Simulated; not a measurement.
Born–Oppenheimer molecular dynamics of FHInS (4 atoms, charge -1, multiplicity 1). It starts at the highest image of a converged band. Of that band: Neighbouring images differ by up to 1.3 eV, so the band resolves the path poorly. A vibrational analysis at the climbing image gives one clearly imaginary mode, 1069i cm⁻¹: a first-order saddle point.

Theory: RKS PBE0-D4/def2-SVP.

```
ensemble                      : NVE (velocity Verlet)
time step                     : 0.5 fs
steps asked                   : 200
starting velocities drawn for : 300 K
seed                          : 12365
```

Frames 2.5 fs apart, positions in Å.

Velocities at 5.0 fs (Å/ps):

```
F -1.67 -1.38 0.08
In 0.02 0.67 0.11
S 1.64 -1.28 0.33
H -23.47 -8.98 -23.91
```

```xyz
4
Properties=species:S:1:pos:R:3 time_fs=5.0 energy_less_start_eV=0.000 T=300
F -1.963 -0.229 1.207
In -0.468 0.316 -0.046
S 1.609 -0.901 0.001
H 0.700 0.738 -1.255
4
Properties=species:S:1:pos:R:3 time_fs=7.5 energy_less_start_eV=-0.016 T=363
F -1.967 -0.232 1.207
In -0.468 0.317 -0.046
S 1.613 -0.904 0.002
H 0.640 0.724 -1.323
4
Properties=species:S:1:pos:R:3 time_fs=10.0 energy_less_start_eV=-0.057 T=520
F -1.970 -0.235 1.206
In -0.467 0.318 -0.045
S 1.616 -0.907 0.003
H 0.569 0.729 -1.407
4
Properties=species:S:1:pos:R:3 time_fs=12.5 energy_less_start_eV=-0.143 T=854
F -1.973 -0.237 1.204
In -0.466 0.319 -0.044
S 1.618 -0.909 0.005
H 0.468 0.757 -1.499
4
Properties=species:S:1:pos:R:3 time_fs=15.0 energy_less_start_eV=-0.317 T=1528
F -1.976 -0.238 1.202
In -0.465 0.320 -0.044
S 1.619 -0.912 0.007
H 0.318 0.814 -1.591
4
Properties=species:S:1:pos:R:3 time_fs=17.5 energy_less_start_eV=-0.609 T=2655
F -1.978 -0.237 1.197
In -0.463 0.319 -0.043
S 1.618 -0.913 0.011
H 0.101 0.901 -1.674
4
Properties=species:S:1:pos:R:3 time_fs=20.0 energy_less_start_eV=-0.978 T=4081
F -1.979 -0.235 1.191
In -0.459 0.318 -0.043
S 1.615 -0.914 0.015
H -0.187 1.017 -1.733
4
Properties=species:S:1:pos:R:3 time_fs=22.5 energy_less_start_eV=-1.312 T=5373
F -1.980 -0.232 1.183
In -0.454 0.316 -0.043
S 1.610 -0.914 0.020
H -0.538 1.149 -1.750
4
Properties=species:S:1:pos:R:3 time_fs=25.0 energy_less_start_eV=-1.509 T=6134
F -1.980 -0.227 1.174
In -0.449 0.314 -0.044
S 1.603 -0.912 0.026
H -0.928 1.278 -1.700
4
Properties=species:S:1:pos:R:3 time_fs=27.5 energy_less_start_eV=-1.536 T=6240
F -1.981 -0.220 1.165
In -0.443 0.311 -0.045
S 1.595 -0.909 0.033
H -1.319 1.381 -1.571
4
Properties=species:S:1:pos:R:3 time_fs=30.0 energy_less_start_eV=-1.426 T=5814
F -1.980 -0.213 1.154
In -0.437 0.308 -0.047
S 1.584 -0.904 0.039
H -1.672 1.445 -1.362
4
Properties=species:S:1:pos:R:3 time_fs=32.5 energy_less_start_eV=-1.235 T=5076
F -1.979 -0.205 1.144
In -0.431 0.305 -0.049
S 1.571 -0.898 0.045
H -1.953 1.464 -1.092
```

Of the whole run (100 fs, mean temperature of the second half 4002 K): The conserved energy stayed within 0.47 meV per atom of its start (net change -0.23 meV per atom), so the integration is sound. The system heated up, since it started high on the potential surface and ran downhill. A run of 0.1 ps of so small a system gives no equilibrium averages. The orbitals stay closed-shell, which can raise the energy where a bond breaks towards radicals; this wasn't checked here. Limits of this set-up: an anion without diffuse functions, the dipole of an ion depends on the origin.

The run took 7.6 min on 1 thread of Arm Neoverse V1 (shared host), peak memory 0.12 GiB.
